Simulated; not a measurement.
Isolated molecules relaxed with PBE0-D4/def2-TZVP; ΔE leaves out vibrations. CCSD(T)/CBS adds triple-zeta CCSD(T) − MP2 to the extrapolated MP2 energy (def2 sets, frozen cores). Functionals use def2-TZVPP. B3LYP here is the variant with VWN-RPA as its local correlation; programs differ in this. One conformer a species, not always the lowest.

Consider the ligand exchange at the Si–N bond: `NN([SiH3])[SiH3]` + `CC(N)O` → `CC(O)N[SiH3]` + `NN[SiH3]`.

| level | ΔE (kJ/mol) | difference from CCSD(T)/CBS |
| --- | --- | --- |
| B3LYP-D4 | 8.1 | -2.8 |
| ωB97X-V | 7.5 | -3.4 |
| ωB97M-V | 8.4 | -2.5 |
| B2PLYP | 8.5 | -2.4 |
| PBE0 | 5.5 | -5.4 |
| B3LYP | 5.5 | -5.4 |
| MP2/def2-TZVPP | 12.0 | 1.1 |
| SCS-MP2/def2-TZVPP | 11.8 | 0.9 |
| CCSD/def2-TZVPP | 10.6 | -0.3 |
| CCSD(T)/def2-TZVPP | 12.1 | 1.2 |
| HF/def2-QZVPP | 5.1 | -5.8 |
| MP2/def2-QZVPP | 11.3 | 0.4 |
| SCS-MP2/def2-QZVPP | 11.0 | 0.1 |
| HF/CBS(def2) | 5.1 | -5.8 |
| MP2/CBS(def2) | 10.8 | -0.1 |
| CCSD/CBS(def2) | 9.3 | -1.6 |
| CCSD(T)/CBS | 10.9 | 0 |

Largest T1 diagnostic among the species: 0.011.

In def2-TZVPP, CCSD(T) changes the Hartree–Fock value by +7.1 kJ/mol (the triples alone add +1.5 kJ/mol) and MP2 changes it by +7.0 kJ/mol.

CCSD(T)/CBS has its own doubt, a few kJ/mol and more with outer-core shells, so smaller differences from it don't rank the levels.

Wall times of runs on species here (9 to 14 atoms): PBE0-D4/def2-TZVPP single point (4 runs), 1.6 to 3.5 s each; CCSD(T)/def2-TZVPP single point (4 runs), 17 s to 4.7 min each. They ran on 2 to 4 threads of various Arm Neoverse and Intel Xeon processors (where recorded). Some hosts were shared, so the times are rough. The program was a development build.
